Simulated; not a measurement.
Cartesian coordinates in Å:
```
C -1.839 -1.205 0.247
O -0.597 -0.589 0.094
Zr 1.160 0.021 -0.232
N 1.192 1.964 0.293
F 2.495 -0.908 0.769
I 1.688 -0.235 -2.927
H -1.746 -2.100 0.869
H -2.236 -1.493 -0.730
H -2.541 -0.517 0.724
H 2.034 2.496 0.475
H 0.390 2.566 0.419
```

Total charge 0; spin multiplicity 1. Zr, I: def2 effective core potential.

(1) List the r2SCAN/def2-TZVPP orbital energies in eV (the Gaussian-basis code of the program). (An estimate is asked.)

## Answers

(1) Computed: Occupied: -665.54, -516.42, -385.03, -274.80, -183.85, -129.84, -129.77, -129.76, -57.08, -49.64, -49.60, -49.60, -49.54, -49.54, -34.63, -34.12, -33.81, -29.10, -26.37, -21.72, -17.81, -17.17, -12.58, -12.28, -11.90, -11.87, -10.63, -10.29, -10.15, -9.69, -8.03, -7.90, -7.57, -7.07, -6.60, -6.40. Lowest empty: -1.64, -1.37, -0.96, -0.67, -0.39, -0.13, 0.79, 1.01.
